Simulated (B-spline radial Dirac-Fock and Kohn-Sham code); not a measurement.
How the levels of francium move as electrons are removed

Calculated with a radial B-spline solver, using relaxed Dirac-Fock hole states (ΔSCF) with Breit and QED corrections and a finite nucleus. Each ion is free and in its tabulated ground configuration. Electron correlation is not included.

Reference: Fr²¹⁺, [Kr] 4d10 4f14 5s2 5p4, with L2 (2p1/2) 18415.5 eV, M2 (3p1/2) 4824.6 eV, M4 (3d3/2) 3634.8 eV, M5 (3d5/2) 3499.2 eV, N5 (4d5/2) 1055.6 eV, Kα1 (K-L3) 86104.3 eV, Kβ1 (K-M3) 97478.9 eV, Lα1 (L3-M5) 12039.8 eV. Shifts from it, in eV (a dash: the subshell is empty, belongs to an open shell averaged over j, or its hole state is left out as unreliable):

```
  ion           configuration  L2 (2p1/2)  M2 (3p1/2)  M4 (3d3/2)  M5 (3d5/2)  N5 (4d5/2)     Kα1     Kβ1    Lα1
Fr²²⁺  [Kr] 4d10 4f14 5s2 5p3       +39.2       +37.2       +37.9       +37.8       +35.5   +1.94   +3.77  +1.52
Fr²³⁺  [Kr] 4d10 4f14 5s2 5p2       +79.8       +75.9       +76.3       +76.2       +71.5   +3.98   +7.72  +3.10
Fr²⁴⁺  [Kr] 4d10 4f14 5s2 5p1      +120.8      +114.7      +115.4      +115.2      +108.0   +6.11  +11.86  +4.75
Fr²⁵⁺      [Kr] 4d10 4f14 5s2      +162.4      +154.1      +155.0      +154.8      +144.9   +8.33  +16.17  +6.47
Fr²⁶⁺      [Kr] 4d10 4f14 5s1      +206.6      +196.1      +197.2      +196.9      +184.2  +10.02  +19.90  +8.19
Fr²⁷⁺          [Kr] 4d10 4f14      +251.4      +238.7      +240.0      +239.6      +223.8  +12.73  +24.73  +9.97
Fr²⁸⁺          [Kr] 4d10 4f13      +315.7      +303.9      +305.0      +304.6      +278.0  +11.42  +23.08  +9.56
```

Over this range L2 (2p1/2) moves by +315.7 eV and Kα1 by +11.4 eV: a line is a difference of two levels that shift in the same direction.
